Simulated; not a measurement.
Consider the hydrogenolysis of a Ge–C bond: `[CH3][GeH2][CH]=[Se]` + H₂ → `[GeH3][CH]=[Se]` + CH₄.

Isolated molecules relaxed with PBE0-D4/def2-TZVP; ΔE leaves out vibrations. CCSD(T)/CBS is the MP2 limit (def2-TZVPP, def2-QZVPP) plus CCSD(T) − MP2 in def2-TZVPP, frozen cores. This one scheme is used for every species. DFT in def2-TZVPP. For Ge, Se outer-core shells are correlated without core-valence functions, which leaves a few kJ/mol of doubt a bond. Scalar relativity is left out up to krypton. Each species was taken in one conformer, which may not be the lowest.

`[CH3][GeH2][CH]=[Se]`:

Cartesian coordinates in Å:
```
C -0.942 1.013 0.564
Ge -0.357 -0.700 -0.138
C 1.547 -0.638 -0.594
Se 2.574 0.768 -0.397
H -0.782 1.795 -0.178
H -2.003 0.970 0.816
H -0.372 1.264 1.458
H -1.121 -1.089 -1.421
H -0.544 -1.838 0.887
H 2.000 -1.544 -0.999
```

H₂:

```xyz
2

H    -0.265    0.052   -0.258
H     0.265   -0.052    0.258
```

`[GeH3][CH]=[Se]`:

```xyz
7

Ge   -0.397   -0.334   -0.662
C     0.588    0.527    0.788
Se    0.476    0.073    2.474
H    -1.215   -1.490   -0.083
H     0.606   -0.837   -1.715
H    -1.311    0.712   -1.325
H     1.253    1.350    0.523
```

CH₄:

```xyz
5

C     0.000    0.000    0.000
H    -0.863    0.062   -0.662
H    -0.131   -0.832    0.691
H     0.093    0.928    0.563
H     0.901   -0.158   -0.592
```

```tsv
level	ΔE (kcal/mol)
ωB97M-V	-8.0
HF/def2-TZVPP	-13.1
```

(1) What does CCSD(T)/CBS give? (Estimate.)

Largest T1 diagnostic among the species: 0.014.

## Answers

(1) The program gave: -7.1 kcal/mol. The listed levels differ from it by -0.9, -6.0 kcal/mol.

In def2-TZVPP, CCSD(T) changes the Hartree–Fock value by +5.8 kcal/mol (the triples alone add +1.0 kcal/mol) and MP2 changes it by +7.3 kcal/mol. The D4 term adds +2.3 kcal/mol with B3LYP and +1.3 kcal/mol with PBE0; it sums over pairs of atoms, weighted by their polarisabilities, and B3LYP, whose exchange is more repulsive, gets the larger term.

B3LYP here is the variant with VWN-RPA as its local correlation; programs differ in this.

CCSD(T)/CBS has its own doubt, a few kJ/mol and more with outer-core shells, so smaller differences from it don't rank the levels.

Wall times of runs on species here (2 to 10 atoms): B97M-V/def2-TZVPP single point (3 runs), 0.15 to 11 s each on 2 threads; PBE0-D4/def2-TZVP vibrational analysis (3 runs), 0.15 s to 2.3 min each on 2 threads; CCSD(T)/def2-QZVPP single point (2 runs), 0.15 to 4.8 s each on 2 threads; wB97M-V/def2-TZVPP single point (4 runs), 0.15 to 16 s each on 2 to 4 threads; MP2/def2-QZVPP single point (2 runs), 28 to 41 s each on 2 to 4 threads; CCSD(T)/def2-TZVPP single point (4 runs), 0.1 s to 4.6 min each on 2 to 4 threads. The processor was Arm Neoverse V1 (where recorded). Some hosts were shared, and the program was a development build.
